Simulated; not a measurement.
The numbers below are computed, except where a source is named.
Ionisation ladder of francium, from Fr XXIII to Fr XLIV. Each ion is in the ground configuration listed by NIST, and IE = E(next ion) - E(this ion). Code: a radial shooting solver on a logarithmic mesh with Libxc functionals. Model: Dirac Kohn-Sham, relativistic LDA (MacDonald-Vosko exchange, VWN5 correlation), spin-unpolarised, spherical densities, finite nucleus; open shells fill j = l - 1/2 first; Fermi nuclear charge, rms radius 5.6951 fm.

\begin{tabular}{lrrrrrrrrr}
species & configuration & E (hartree) & IE, Delta-SCF (eV) & -e(HOMO) (eV) & HOMO & <r> HOMO (bohr) & IE, NIST (eV) & kind & error (eV) \\ \hline
Fr XXIII & [Kr] 4d10 4f14 5s2 5p3 & -24066.2764 & 599.95 & 585.34 & 5p3/2 & 0.776 & 620 & theory & -20.1 \\
Fr XXIV & [Kr] 4d10 4f14 5s2 5p2 & -24044.2287 & 677.91 & 662.07 & 5p1/2 & 0.716 & 690 & theory & -12.1 \\
Fr XXV & [Kr] 4d10 4f14 5s2 5p1 & -24019.3159 & 709.73 & 693.79 & 5p1/2 & 0.710 & 720 & theory & -10.3 \\
Fr XXVI & [Kr] 4d10 4f14 5s2 & -23993.2337 & 798.35 & 781.91 & 5s1/2 & 0.687 & 810 & theory & -11.6 \\
Fr XXVII & [Kr] 4d10 4f14 5s1 & -23963.8947 & 831.23 & 814.81 & 5s1/2 & 0.682 & 850 & theory & -18.8 \\
Fr XXVIII & [Kr] 4d10 4f14 & -23933.3476 & 960.46 & 932.72 & 4f7/2 & 0.380 & 910 & theory & +50.5 \\
Fr XXIX & [Kr] 4d10 4f13 & -23898.0514 & 1016.7 & 988.39 & 4f7/2 & 0.375 & 980 & theory & +36.7 \\
Fr XXX & [Kr] 4d10 4f12 & -23860.6884 & 1074.1 & 1045.2 & 4f7/2 & 0.370 & 1040 & theory & +34.1 \\
Fr XXXI & [Kr] 4d10 4f11 & -23821.2166 & 1132.6 & 1103.2 & 4f7/2 & 0.366 & 1110 & theory & +22.6 \\
Fr XXXII & [Kr] 4d10 4f10 & -23779.5945 & 1192.2 & 1162.2 & 4f7/2 & 0.361 & 1180 & theory & +12.2 \\
Fr XXXIII & [Kr] 4d10 4f9 & -23735.7811 & 1253.0 & 1222.4 & 4f7/2 & 0.357 & 1250 & theory & +3.0 \\
Fr XXXIV & [Kr] 4d10 4f8 & -23689.7360 & 1314.8 & 1283.7 & 4f7/2 & 0.353 & 1320 & theory & -5.2 \\
Fr XXXV & [Kr] 4d10 4f7 & -23641.4190 & 1377.7 & 1346.0 & 4f7/2 & 0.349 & 1380 & theory & -2.3 \\
Fr XXXVI & [Kr] 4d10 4f6 & -23590.7907 & 1452.2 & 1419.8 & 4f5/2 & 0.342 & 1460 & theory & -7.8 \\
Fr XXXVII & [Kr] 4d10 4f5 & -23537.4221 & 1517.8 & 1484.8 & 4f5/2 & 0.338 & 1530 & theory & -12.2 \\
Fr XXXVIII & [Kr] 4d10 4f4 & -23481.6435 & 1584.5 & 1551.0 & 4f5/2 & 0.334 & 1600 & theory & -15.5 \\
Fr XXXIX & [Kr] 4d10 4f3 & -23423.4160 & 1652.1 & 1618.1 & 4f5/2 & 0.331 & 1670 & theory & -17.9 \\
Fr XL & [Kr] 4d10 4f2 & -23362.7009 & 1720.9 & 1686.3 & 4f5/2 & 0.327 & 1740 & theory & -19.1 \\
Fr XLI & [Kr] 4d10 4f1 & -23299.4600 & 1790.6 & 1755.6 & 4f5/2 & 0.324 & 1810 & theory & -19.4 \\
Fr XLII & [Kr] 4d10 & -23233.6554 & 2118.6 & 2086.1 & 4d5/2 & 0.350 & 2119 & theory & -0.4 \\
Fr XLIII & [Kr] 4d9 & -23155.7975 & 2184.0 & 2151.2 & 4d5/2 & 0.347 & 2182 & theory & +2.0 \\
Fr XLIV & [Kr] 4d8 & -23075.5354 & 2250.1 & 2217.0 & 4d5/2 & 0.345 & 2247 & theory & +3.1 \\
\end{tabular}

Reference values: NIST Atomic Spectra Database (exp. = measured, semi-emp. = semi-empirical, theory = theoretical value adopted there). The ionisation energy per charge of the ion left behind rises most, in proportion, at Fr XLII ([Kr] 4d10), from 43.674 to 50.443 eV. Spin polarisation and multiplet splitting are left out, so open shells lie too high by an amount that depends on their filling.

Beside tabulated values, note that spin-unpolarised runs miss the spin-polarisation part of the exchange energy of open shells.

Time and hardware: 23 timed runs behind this took 0.09 to 0.14 s of wall time each (median 0.11 s), on one thread (processor not recorded).
